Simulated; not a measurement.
Reaction (redistribution): `[PH2][Al]1[BH][CH2]1` + `N[SiH]1CN1` → `[NH2][Al]1[BH][CH2]1` + `P[SiH]1CN1`

Calculated with an electronic-structure code (gas phase, PBE0-D4/def2-TZVP geometries, no zero-point term in ΔE). CBS: MP2 limit from def2 TZ/QZ plus the TZ coupled-cluster correction, frozen cores. Functionals use def2-TZVPP. HSE06 is defined as in plane-wave codes. Each species was taken in one conformer, which may not be the lowest. Close contacts that the SMILES don't draw, and that count in the energies: H···Al 1.98 Å in `[PH2][Al]1[BH][CH2]1`.

`[PH2][Al]1[BH][CH2]1`:

Z-matrix (Å, degrees):
```
C
Al 1 2.133
B 1 1.461 2 62.9
H 1 1.113 2 66.8 3 172.9
H 1 1.091 2 170.7 3 -150.7
P 2 2.336 1 117.5 3 -178.2
H 3 1.184 1 132.8 2 -173.9
H 6 1.423 2 90.9 1 -170.6
H 6 1.425 2 90.2 1 -77.5
```

`N[SiH]1CN1`:

Z-matrix (Å, degrees):
```
Si
C 1 1.828
N 1 1.693 2 50.6
N 1 1.694 2 129.3 3 97.0
H 1 1.481 2 118.4 3 -111.0
H 2 1.092 1 118.3 3 106.0
H 2 1.089 1 125.2 3 -99.4
H 3 1.006 1 134.4 2 -111.2
H 4 1.005 1 122.9 2 -28.0
H 4 1.005 1 121.9 2 134.8
```

`[NH2][Al]1[BH][CH2]1`:

```xyz
9

N    -1.502    1.372    0.374
Al   -0.659    0.111   -0.528
B     0.652   -1.246   -1.065
C     1.157   -0.756    0.218
H    -2.464    1.624    0.216
H    -1.102    1.961    1.087
H     1.153   -1.889   -1.925
H     0.608   -0.216    1.015
H     2.156   -0.961    0.607
```

`P[SiH]1CN1`:

Z-matrix (Å, degrees):
```
Si
C 1 1.830
N 1 1.724 2 49.7
P 1 2.235 2 125.1 3 102.3
H 1 1.484 2 117.0 3 -107.2
H 2 1.090 1 117.6 3 107.6
H 2 1.087 1 123.8 3 -101.2
H 3 1.009 1 125.3 2 -107.8
H 4 1.419 1 92.1 2 -43.5
H 4 1.422 1 93.1 2 -137.4
```

Is it downhill or uphill in electronic energy at CCSD(T)/CBS, and by how much? (Estimate.)

The program gave: Uphill: ΔE = +3.2 kcal/mol.

What do these levels give: r2SCAN0-D4, HSE06-D4, ωB97X-V, HSE06, BHLYP, RPA@PBE/def2-TZVPP? (Estimate.)

Computed: r2SCAN0-D4 3.6, HSE06-D4 3.5, ωB97X-V 2.5, HSE06 3.6, BHLYP 3.7, RPA@PBE/def2-TZVPP 2.5 kcal/mol.

Largest T1 diagnostic among the species: 0.015.

At CCSD(T), def2-SVP lies −3.2 kcal/mol from the extrapolated value and def2-TZVPP −0.2 kcal/mol. Leaving LDA and LC-ωPBE aside and taking each functional with its dispersion term where it has one, the values, not all of them listed here, spread over 1.4 kcal/mol, from BLYP-D4 to PBE-QIDH. LDA lies +0.9 kcal/mol from PBE without D4.

Wall-clock times of runs on species here (9 to 10 atoms): BLYP-D4/def2-TZVPP single point (4 runs), 1.4 to 3.1 s each; LC-wPBE/def2-TZVPP single point (4 runs), 1.8 to 4.4 s each; PBE0-D4/def2-TZVPP single point (4 runs), 1.9 to 4.5 s each; wB97X-V/def2-TZVPP single point (4 runs), 4.6 to 12 s each; PBE0-D4/def2-TZVP relaxation (4 runs), 30 to 67 s each; PBE0-D4/def2-TZVP vibrational analysis (4 runs), 80 s to 3.3 min each. They ran on 2 threads of various Arm Neoverse and Intel Xeon processors. The hosts were shared, and the program was a development build.
